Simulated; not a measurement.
`BC(F)[SiH2]F`. Total charge 0; spin multiplicity 1.

Cartesian coordinates in Å:
```
B -1.515 0.091 -0.248
C -0.124 -0.263 -0.763
F 0.342 0.456 -1.868
Si 1.099 0.116 0.662
F 0.956 -1.038 1.758
H -1.945 -0.567 0.654
H -2.114 1.036 -0.660
H 0.021 -1.337 -0.949
H 2.467 0.090 0.101
H 0.813 1.416 1.313
```

Problem. List the harmonic frequencies (cm⁻¹, unscaled) at PBE0-D4/def2-TZVP. (An estimate is asked.)

Solution. Computed: 47, 138, 161, 274, 363, 407, 561, 671, 713, 782, 861, 904, 931, 966, 996, 1046, 1106, 1228, 1313, 2250, 2265, 2596, 2689, 3040.

Problem. Is this a minimum?

Solution. Yes, all 24 modes are real.

Problem. Give the ideal-gas thermochemistry at 298.15 K and 1 bar (rigid rotor, harmonic oscillator; point group C1, symmetry number 1).

Solution. Zero-point energy 157.4 kJ/mol; H(298) − E = 177.9 kJ/mol; entropy 344.2 J/(mol·K), of which translation 165.5, rotation 111.3, vibration 67.5; G(298) − E = 75.3 kJ/mol. Modes under 100 cm⁻¹ are hindered rotations or soft bends, so the harmonic entropy is rough.

Problem. And at 400, 500, 600, 800 and 1000 K?

Solution. 
```
T (K)  H − E (kJ/mol)  S (J/mol/K)  G − E (kJ/mol)
  400           189.8        378.4            38.5
  500           203.5        408.7            -0.9
  600           218.6        436.3           -43.2
  800           252.2        484.5          -135.4
 1000           289.0        525.5          -236.5
```

Wall times of runs on this molecule (10 atoms): PBE0-D4/def2-TZVP relaxation, 43 s; PBE0-D4/def2-TZVP vibrational analysis, 58 s. They ran on 4 threads of Arm Neoverse V2 (where recorded). Some hosts were shared, so the times are rough. The program was a development build.
